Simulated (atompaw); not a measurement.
# antimony: PAW (atompaw) pseudisation with LDA (PW92), scalar-relativistic reference atom.

Input for atompaw 4.2.0.5:

```
Sb 51
LDA-PW scalarrelativistic loggrid 1500 logderivrange -10 5 376
5 5 4 0 0 0
5 1 2
0 0 0
c
c
c
c
v
c
c
v
v
c
v
2
1.70 1.60 1.25 0.95
y
3.65
n
n
y
-2.7
n
custom rrkj gramschmidtortho besselshape
3 0 vpsmatchnc
1.70
1.70
1.45
1.40
1.70
1.10
PWSCFOUT
UPFDX 0.0125d0 UPFXMIN -7.d0 UPFZMESH 51.d0
END
```

Command:

```bash
atompaw < Sb.input > Sb.log
```

Output (summary file):

```
[... start of the log left out ...]
   Valence                  :     -667.70299793196114

 PAW parameters:
       lmax =            2
         rc =    1.7021228490196456
        irc =         1058
   rc_shape =    1.6014287833354279
    rc_vloc =    1.2547947966977753
    rc_core =   0.95781902056890345
   Vloc: VPS match (norm-conservation) with l= 3;e=   0.0000E+00
   Projector type: RRKJ pseudization + Gram-Schmidt ortho.
   Bessel compensation charge shape zeroed at   1.6014E+00

 Number of basis functions     6
 No.   n  nodes  l      Energy         Cp coeff         Occ
  1    5    4    0   -0.1540043E+01  0.1000000E+01  0.2000000E+01
  2  999    5    0    0.3650000E+01  0.5435647E-01  0.0000000E+00
  3    4    2    1   -0.8097948E+01  0.1000000E+01  0.6000000E+01
  4    5    3    1   -0.8987343E+00 -0.2938847E+00  0.2000000E+01
  5    4    1    2   -0.3094236E+01  0.1000000E+01  0.1000000E+02
  6  999    2    2   -0.2700000E+01  0.6302403E+01  0.0000000E+00

 Eigenvalues of overlap operator (in the basis of projectors):
    1       -2.98529129E+03
    2       -1.43676366E+00
    3        1.54912924E-01
    4        7.42112784E-01
    5        3.34061196E+00
    6        8.48933178E+00

The overlap operator has at least one negative eigenvalue!
It might be not positive definite...
Program is stopping.
This probably means that your projectors are too similar
or that your PAW basis is incomplete.
Advice: try to change your input parameters (f.i. : reference energies).
```

The run stopped because the overlap operator built from these waves and projectors is not positive definite.

The run took about 2 s on one core of a shared server CPU.
